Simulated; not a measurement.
`FB(Cl)[O][InH2]` + `N=C=O` → `O=C=NB(F)Cl` + `[OH][InH2]` at 400 K and 1 bar (ligand exchange at a B–O bond).

Gas-phase electronic energies from the program, PBE0-D4/def2-TZVP geometries. CCSD(T)/CBS is the MP2 limit (def2-TZVPP, def2-QZVPP) plus CCSD(T) − MP2 in def2-TZVPP, frozen cores. This one scheme is used for every species. Elements past krypton have def2 core potentials. For In outer-core shells are correlated without core-valence functions, which leaves a few kJ/mol of doubt a bond. Each species was taken in one conformer, which may not be the lowest.

| species | CCSD(T)/CBS energy (Eh) | H − E (kJ/mol) | S (J/(mol·K)) |
| --- | --- | --- | --- |
| `FB(Cl)[O][InH2]` | -850.71381 | 96.3 | 418.3 |
| `N=C=O` | -168.51995 | 72.4 | 252.4 |
| `O=C=NB(F)Cl` | -752.42964 | 84.9 | 357.7 |
| `[OH][InH2]` | -266.78179 | 85.2 | 295.5 |

H − E and S are ideal-gas, rigid-rotor, harmonic terms from PBE0-D4/def2-TZVP, for one conformer and one mirror image of each species. 1 Eh = 2625.50 kJ/mol, R = 8.31446 J/(mol·K).

**Question.** By hand: ΔE, ΔH, ΔS and ΔG.

**Answer.** ΔE = (-752.42964) + (-266.78179) − (-850.71381) − (-168.51995) = 0.02233 Eh = 58.6 kJ/mol. Δ(H − E) = 84.9 + 85.2 − 96.3 − 72.4 = 1.4, so ΔH = 60.0 kJ/mol. ΔS = 357.7 + 295.5 − 418.3 − 252.4 = -17.5 J/(mol·K). ΔG = 60.0 − 400 × (-17.5)/1000 = 67.0 kJ/mol.

**Question.** By hand: the equilibrium constant, and the temperature at which ΔG would vanish if ΔH and ΔS stayed fixed.

**Answer.** log₁₀ K = −ΔG/(RT ln 10) = -8.7. ΔH and −TΔS have one sign here, so there is no such temperature.

ΔH outweighs TΔS. A doubt of 5 kJ/mol in ΔE shifts log₁₀ K by 0.7 here. Other conformers and mirror images would add mixing entropy, several J/(mol·K) or more a flexible species. Modes under 60 cm⁻¹, often nearly free rotors, make the harmonic entropy too high. These are equilibria of isolated gas molecules and say nothing of rates. Largest T1 diagnostic: 0.018 (customary marks: 0.02 for closed shells, 0.045 for open ones).

Wall times of runs on species here (4 to 7 atoms): PBE0-D4/def2-TZVPP single point (4 runs), 0.96 to 4.7 s each; MP2/def2-QZVPP single point (2 runs), 7.5 to 29 s each; PBE0-D4/def2-TZVP relaxation (4 runs), 7.5 to 94 s each; PBE0-D4/def2-TZVP vibrational analysis (4 runs), 16 s to 3.2 min each. They ran on 2 to 4 threads of AMD EPYC 7R13 or Intel Xeon 6975P-C (where recorded). Some hosts were shared, so the times are rough. The program was a development build.
